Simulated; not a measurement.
Reactions of CH₄ClFGeO, SMILES `C[O][GeH]([F])[Cl]`.

Isolated molecules relaxed with PBE0-D4/def2-TZVP; ΔE leaves out vibrations. CCSD(T)/CBS adds triple-zeta CCSD(T) − MP2 to the extrapolated MP2 energy (def2 sets, frozen cores). This one scheme is used for every species. Elements past krypton have def2 core potentials. For Ge, Hf, In, Se outer-core shells are correlated without core-valence functions, which leaves a few kJ/mol of doubt a bond. Scalar relativity is left out up to krypton. One conformer a species, not always the lowest.

(1) Order these by ΔE at CCSD(T)/CBS, lowest first. (An estimate is asked.)
A. `C[O][GeH]([F])[Cl]` + `C[O][In]([F])[Cl]` → `C[O][GeH]([F])[O]C` + `[F][In]([Cl])[Cl]`
B. `C[O][GeH]([F])[Cl]` + `NCB(O)[SeH]` → `C[O][GeH]([F])[SeH]` + `NCB(O)Cl`
C. `C[O][GeH]([F])[Cl]` + `C[NH][Hf]([OH])([Cl])[Cl]` → `C[NH][GeH]([F])[O]C` + `[OH][Hf]([Cl])([Cl])[Cl]`
D. `C[O][GeH]([F])[Cl]` + `CC[Si]O` → `C[O][GeH]([OH])[Cl]` + `CC[Si]F`
E. `C[O][GeH]([F])[Cl]` + `[SiH3]N[SiH3]` → `[F][GeH]([Cl])[N]([SiH3])[SiH3]` + CH₃OH
F. `C[O][GeH]([F])[Cl]` + NH₃ → `[NH2][GeH]([F])[Cl]` + CH₃OH
G. `C[O][GeH]([F])[Cl]` + H₂ → `C[O][GeH2][Cl]` + H–F

Largest T1 diagnostic: 0.016, for `C[O][In]([F])[Cl]`.

Answers

(1) A (-60.9 kJ/mol), C (-40.6 kJ/mol), B (-20.4 kJ/mol), D (-11.4 kJ/mol), E (+1.7 kJ/mol), F (+17.5 kJ/mol), G (+52.0 kJ/mol).

Wall-clock times of runs on species here: PBE0-D4/def2-TZVP vibrational analysis (18 runs), 0.15 s to 5.3 min each. They ran on 2 to 4 threads of various AMD EPYC, Arm Neoverse and Intel Xeon processors (where recorded), plus one NVIDIA H100 GPU for 2 of the runs. Some shared hosts and GPUs; development build.
